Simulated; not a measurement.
RuCp(CO)2(vinyl) (C₉H₈O₂Ru). Total charge 0; triplet. Geometry PBE0-D4/def2-SVP.

```xyz
20

Ru    0.0702   -0.3144    0.0438
C     1.5884    0.8050   -1.2737
C     2.3166    0.5019   -0.0817
C     1.7520    1.2475    0.9762
C     0.6331    1.9660    0.4702
C     0.5512    1.7197   -0.9285
H     1.8094    0.4306   -2.2722
H     3.1807   -0.1575   -0.0141
H     2.0568    1.2020    2.0206
H    -0.0146    2.6285    1.0428
H    -0.1728    2.1558   -1.6159
C    -0.1836   -0.9310    1.9963
O    -0.8469   -1.6121    2.6509
C     0.2139   -2.0991   -0.4145
O     0.3406   -3.2015   -0.7135
C    -1.8927   -0.2830   -0.2570
C    -2.7719   -1.3057   -0.3988
H    -2.3240    0.7302   -0.3202
H    -2.4653   -2.3555   -0.3414
H    -3.8412   -1.1272   -0.5693
```

In the def2 sets Ru takes a core potential, while STO-3G treats all electrons; there is no spin–orbit coupling. At HF/STO-3G the charge 0 triplet is spin-contaminated (final ⟨S²⟩ up to 2.48, 2.00 for a pure state). At PBE0-D4/def2-TZVP a singlet of charge 0 lies 2.38 eV below the triplet, each at its own geometry.

Question: Estimate the α-spin orbital energies around the gap (eV) with HF/STO-3G, PBE-D4/def2-TZVP, BLYP-D4/def2-TZVP, r2SCAN-D4/def2-TZVP, PBE0-D4/def2-TZVP.

Answer: 
| orbital | HF/STO-3G | PBE-D4/def2-TZVP | BLYP-D4/def2-TZVP | r2SCAN-D4/def2-TZVP | PBE0-D4/def2-TZVP |
| --- | --- | --- | --- | --- | --- |
| HOMO−5 | -9.03 | -7.39 | -7.18 | -7.64 | -8.63 |
| HOMO−4 | -8.65 | -6.85 | -6.66 | -7.10 | -8.08 |
| HOMO−3 | -8.35 | -6.21 | -6.06 | -6.51 | -7.65 |
| HOMO−2 | -7.58 | -6.11 | -5.92 | -6.31 | -7.16 |
| HOMO−1 | -7.13 | -5.46 | -5.27 | -5.83 | -6.75 |
| HOMO | -4.35 | -3.67 | -3.52 | -3.91 | -4.73 |
| LUMO | 5.96 | -1.79 | -1.65 | -1.68 | -0.90 |
| LUMO+1 | 6.33 | -1.26 | -1.12 | -1.16 | -0.48 |
| LUMO+2 | 7.56 | -0.94 | -0.81 | -0.76 | 0.09 |
| LUMO+3 | 8.11 | -0.85 | -0.71 | -0.59 | 0.24 |
| LUMO+4 | 8.80 | -0.70 | -0.59 | -0.49 | 0.32 |
| LUMO+5 | 9.35 | -0.61 | -0.49 | -0.39 | 0.43 |
| β HOMO | -6.23 | -5.86 | -5.71 | -6.03 | -6.94 |
| β LUMO | 6.29 | -4.53 | -4.40 | -4.28 | -3.46 |

Run times: 5 timed runs behind this (inputs of 20 atoms) took 3.5 to 72 s of wall time each (median 24 s), on 4 threads of Arm Neoverse V1. For example: PBE-D4/def2-TZVP single point, 20 s; BLYP-D4/def2-TZVP single point, 24 s; r2SCAN-D4/def2-TZVP single point, 49 s; PBE0-D4/def2-TZVP single point, 72 s. Launch command: `dft run in.yaml --threads 4 --pin off --events-out ev --progress --plain --max-ram 6963MiB`. This isn't a like-for-like benchmark. The hosts were shared with other jobs. The program was a development build.
